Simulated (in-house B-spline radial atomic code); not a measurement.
# Ionising Ra6+ with different functionals

Computed with an all-electron radial atomic-structure program (B-spline basis): scalar-relativistic (spin-free X2C) Hamiltonian, Fermi nucleus of rms radius 5.7211 fm, spin-polarised at highest spin, spherical fractional occupations for the functionals, and exact exchange of hybrids averaged over the configuration. The ionisation energy is the difference of two self-consistent energies, [Xe] 4f14 5d10 6s2 6p2 → [Xe] 4f14 5d10 6s2 6p1, without Breit or QED terms; ε is the level of the shell that loses the electron (its least bound occupied spin orbital). There is no spin-orbit coupling in this Hamiltonian.

| method | rung | ΔSCF (eV) | -ε(6p) (eV) |
| --- | --- | --- | --- |
| PBE0 | global hybrid | 80.01 | 75.72 |
| B3LYP | global hybrid | 80.08 | 75.39 |
| TPSSh | global hybrid | 79.88 | 74.73 |
| M06-2X | global hybrid | 80.39 | 78.12 |
| BHandHLYP | global hybrid | 79.94 | 77.08 |
| r2SCAN0 | global hybrid | 80.20 | 76.02 |
| B97-1 | global hybrid | 79.79 | 75.27 |
| HSE06 | range-separated hybrid | ? | ? |
| wB97X | range-separated hybrid | 79.61 | 77.91 |
| CAM-B3LYP | range-separated hybrid | ? | ? |
| LC-wPBE | range-separated hybrid | 80.06 | 78.74 |

Q: What does CAM-B3LYP give?

A: ΔSCF 80.10 eV, and -ε(6p) = 77.20 eV.

Q: What does HSE06 give?

A: ΔSCF 79.96 eV, and -ε(6p) = 75.22 eV.

Q: Among the functionals, which spreads more, the ΔSCF values or the orbital energies?

A: The orbital energies: ΔSCF values span about 0.78 eV and the orbital energies 4.01 eV; here energy differences depend much less on the functional than eigenvalues do.

Q: How do they compare with the NIST value?

A: NIST lists 82 eV ± 2 (tabulated theory, ground level to ground level). Errors run from -2.39 to -1.61 eV; all lie within about twice that uncertainty, so the table can't rank the methods.

Time and hardware: 11 timed runs behind this needed 0.55 to 4 s of wall time each (median 0.73 s), on one thread (processor not recorded).
